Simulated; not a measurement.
Species: C2H6Zn, net charge 0, singlet state. 
Coordinates optimised at B3LYP-D3(BJ)/def2-TZVP:
```
Zn
C 1 1.9565
H 2 1.0922 1 110.94
H 2 1.0922 3 107.97 1 121.76
H 2 1.0922 3 107.97 4 116.49
C 1 1.9565 5 156.51 2 180.00
H 6 1.0922 1 110.94 5 -61.22
H 6 1.0922 7 107.97 1 -121.76
H 6 1.0922 7 107.97 8 -116.49
```

Basis-set convergence of Hartree-Fock and CCSD(T) correlation energies (hartree) with the program. Correlated levels leave the core frozen unless marked. Spin-orbit coupling is left out. The frozen core is the preceding noble-gas configuration, with the filled d and f shells of earlier blocks. Non-relativistic.

| basis | functions | E(HF) | E(corr, CCSD(T)) | rough core time |
|---|---|---|---|---|
| def2-SVP | 89 | -1856.71042 | -0.64072 | under 20 s |
| def2-TZVPP | 210 | … | … | 50 s |

Task: Some entries are withheld; supply them.

Result: 
- def2-TZVPP, E(HF): -1857.04176
- def2-TZVPP, E(corr, CCSD(T)): -0.89582
